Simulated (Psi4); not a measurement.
C6H17N2Si, doublet, geometry from GFN2-xTB. Base run: Psi4 with PBE0/3-21G.

Here is a job for Psi4.
```
memory 2 GB

molecule {
0 2
  C     3.79551833    1.05668559    0.47671549
  C     2.97078760   -0.15137827    0.03574709
  N     1.59815155    0.08325069    0.19528525
  Si    0.33858793   -0.98820113   -0.10010172
  N    -1.03089899   -0.03766488    0.39780868
  C    -2.23672667   -0.68323723    0.80686329
  C    -2.97449729   -1.39850284   -0.32855845
  C    -1.06691147    1.36784790    0.14421686
  C    -1.57214300    1.73780857   -1.25374648
  H     4.85758375    0.85595104    0.35928471
  H     3.58908112    1.28351768    1.51917645
  H     3.53001657    1.92402829   -0.12204740
  H     3.20503351   -0.39927559   -1.01337782
  H     3.27684778   -1.03620774    0.61759152
  H     0.27454706   -2.20184359    0.73253205
  H     0.21461642   -1.45078354   -1.50171092
  H    -1.97754326   -1.43307055    1.56276927
  H    -2.90527168    0.05210016    1.26829047
  H    -2.33533697   -2.16355096   -0.75877365
  H    -3.25064475   -0.69851899   -1.11207984
  H    -3.87740016   -1.86688826    0.05656805
  H    -0.03807611    1.72244931    0.24362520
  H    -1.69538410    1.85896820    0.89747116
  H    -2.62256715    1.48074746   -1.36984618
  H    -1.45966307    2.80726034   -1.41390673
  H    -0.99300288    1.20548992   -2.00322696
}

set basis 3-21g
set reference uks

energy('pbe0')
print_variables()
```

The base run was repeated with changes; each row names its change, and settings that it needs were set with it.

| change | ΔE vs base (mEh) | SCF cycles | grid points | basis functions | outcome |
|---|---|---|---|---|---|
| base | 0.000 | 11 | 545115 | 119 | converged |
| dft_pruning_scheme = treutler | -0.059 | 11 | 294501 | 119 | converged |
| cholesky_tolerance = 1e-6 (with scf_type cd) | - | - | - | 119 | input refused |
| scf_initial_accelerator = ediis | 0.000 | 11 | 545115 | 119 | converged |
| dft_pruning_scheme = robust | 0.000 | 11 | 370005 | 119 | converged |
| damping_percentage = 50 | 0.012 | 40 | 545115 | 119 | converged |
| guess = sadno | 0.000 | 15 | 545115 | 119 | converged |
| guess = modhuckel | 0.000 | 16 | 545115 | 119 | converged |
| soscf = true | 0.000 | 7 | 545115 | 119 | converged |

Open shells are given as the SCF converged; they aren't shown to be the lowest states, and a large step between rows can be another state.

- cholesky_tolerance = 1e-6 (with scf_type cd): ended with `Fatal Error: Not enough memory for CD.`
